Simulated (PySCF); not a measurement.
Someone meant to run HF/6-31G in PySCF on C6H13, charge +1, singlet, at a GFN2-xTB geometry (a state made from the parent by changing its charge).

Here is a job for PySCF.
```python
from pyscf import gto, scf

mol = gto.Mole()
mol.atom = '''
C     2.29543035   -0.42188650    0.88091911
C     1.54687568   -0.12613041   -0.30740884
C     0.44108727    0.75680225   -0.37829350
C    -0.90194634   -0.14409589   -0.44833763
C    -2.03577948    0.78987965   -0.82814170
C    -1.14412838   -0.80856534    0.89116790
H     1.89950399    0.04152958    1.78174322
H     2.45016213   -1.49840188    1.00849411
H     3.32128993   -0.05749335    0.71705600
H     1.81589724   -0.67091439   -1.20884089
H     0.34293602    1.41933969    0.47999586
H     0.41596813    1.30253246   -1.32235156
H    -0.76064403   -0.89341325   -1.22977201
H    -2.95580036    0.20929256   -0.87509104
H    -2.17059757    1.57422415   -0.08800864
H    -1.88251881    1.24515936   -1.80259631
H    -1.21936354   -0.07509573    1.69032791
H    -2.09266880   -1.34083820    0.84739689
'''
mol.basis = '6-31g'
mol.charge = 1
mol.spin = 0
mol.verbose = 4
mol.build()

mf = scf.RHF(mol)
mf.kernel()
```

What the program printed (banner, timings and long lists left out):

```
Traceback (most recent call last):
  File "input.py", line 28, in <module>
  File "site-packages/pyscf/gto/mole.py", line 2604, in build
  File "site-packages/pyscf/gto/mole.py", line 2392, in nelec
RuntimeError: Electron number 47 and spin 0 are not consistent
Note mol.spin = 2S = Nalpha - Nbeta, not 2S+1
```

Q: Find the mistake and give the fix.

A: The line of atom 19 (H) was lost. The program stops before any SCF cycle: `RuntimeError: Electron number 47 and spin 0 are not consistent`. Mend: put the missing hydrogen line back.
```diff
 mol.atom = '''
-C     2.29543035   -0.42188650    0.88091911
-C     1.54687568   -0.12613041   -0.30740884
-C     0.44108727    0.75680225   -0.37829350
-C    -0.90194634   -0.14409589   -0.44833763
-C    -2.03577948    0.78987965   -0.82814170
-C    -1.14412838   -0.80856534    0.89116790
-H     1.89950399    0.04152958    1.78174322
-H     2.45016213   -1.49840188    1.00849411
-H     3.32128993   -0.05749335    0.71705600
-H     1.81589724   -0.67091439   -1.20884089
-H     0.34293602    1.41933969    0.47999586
-H     0.41596813    1.30253246   -1.32235156
-H    -0.76064403   -0.89341325   -1.22977201
-H    -2.95580036    0.20929256   -0.87509104
-H    -2.17059757    1.57422415   -0.08800864
-H    -1.88251881    1.24515936   -1.80259631
-H    -1.21936354   -0.07509573    1.69032791
-H    -2.09266880   -1.34083820    0.84739689
+    C     2.295430   -0.421886    0.880919
+    C     1.546876   -0.126130   -0.307409
+    C     0.441087    0.756802   -0.378294
+    C    -0.901946   -0.144096   -0.448338
+    C    -2.035779    0.789880   -0.828142
+    C    -1.144128   -0.808565    0.891168
+    H     1.899504    0.041530    1.781743
+    H     2.450162   -1.498402    1.008494
+    H     3.321290   -0.057493    0.717056
+    H     1.815897   -0.670914   -1.208841
+    H     0.342936    1.419340    0.479996
+    H     0.415968    1.302532   -1.322352
+    H    -0.760644   -0.893413   -1.229772
+    H    -2.955800    0.209293   -0.875091
+    H    -2.170598    1.574224   -0.088009
+    H    -1.882519    1.245159   -1.802596
+    H    -1.219364   -0.075096    1.690328
+    H    -2.092669   -1.340838    0.847397
+    H    -0.373399   -1.531944    1.142214
 '''
```
The mended run converges to -234.39801 Eh.
